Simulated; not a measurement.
C$_{2}$H$_{7}$AlOSi (`C=[C]([AlH2])[SiH2]O`), relaxed with RKS PBE0-D4/def2-TZVP from a PBE-D4/def2-SVP geometry. The force threshold is 0.005 eV/Å; the program also tests the step.

The species carries charge 0 and has multiplicity 1.

Start:

```xyz
12

C    -0.696   -1.515    0.884
C    -0.236   -0.500    0.106
Al   -1.275    0.033   -1.468
Si    1.292    0.484    0.583
O     0.986    2.137    0.415
H    -0.194   -1.831    1.822
H    -1.607   -2.096    0.635
H    -0.746    1.235   -2.392
H    -2.629   -0.750   -1.817
H     1.645    0.268    2.028
H     2.453    0.073   -0.295
H     1.006    2.463   -0.503
```

```
         step  energy (eV)  largest force (eV/Å)  largest move (Å)
            1  -18700.7187                 0.993             0.000
            2  -18700.7736                 0.514             0.035
            3  -18700.7829                 0.156             0.025
            4  -18700.7844                 0.087             0.028
 5 (rejected)  -18700.7821                 0.239             0.042
            6  -18700.7858                 0.025             0.020
            7  -18700.7863                 0.030             0.029
            8  -18700.7868                 0.037             0.035
            9  -18700.7870                 0.053             0.054
           10  -18700.7874                 0.038             0.009
           11  -18700.7876                 0.021             0.006
14 (rejected)  -18700.7877                 0.110             0.015
           17  -18700.7887                 0.137             0.057
20 (rejected)  -18700.7493                 1.951             0.196
           23  -18700.7893                 0.049             0.049
           26  -18700.7898                 0.070             0.025
           29  -18700.7904                 0.060             0.018
           32  -18700.7934                 0.086             0.063
           35  -18700.7987                 0.055             0.065
           38  -18700.8015                 0.069             0.032
           41  -18700.8023                 0.095             0.008
           44  -18700.8026                 0.005             0.007
           47  -18700.8026                 0.003             0.002
```

End:

```xyz
12

C    -0.718   -1.412    0.873
C    -0.276   -0.453    0.045
Al   -1.320   -0.120   -1.564
Si    1.243    0.502    0.483
O     0.818    2.098    0.404
H    -0.214   -1.668    1.807
H    -1.614   -1.999    0.666
H    -0.791    0.815   -2.730
H    -2.716   -0.872   -1.675
H     1.720    0.129    1.848
H     2.351    0.239   -0.481
H     1.520    2.743    0.323
```

Run time 2.8 min (4 threads of a server CPU on a shared host); peak host memory 0.59 GiB.
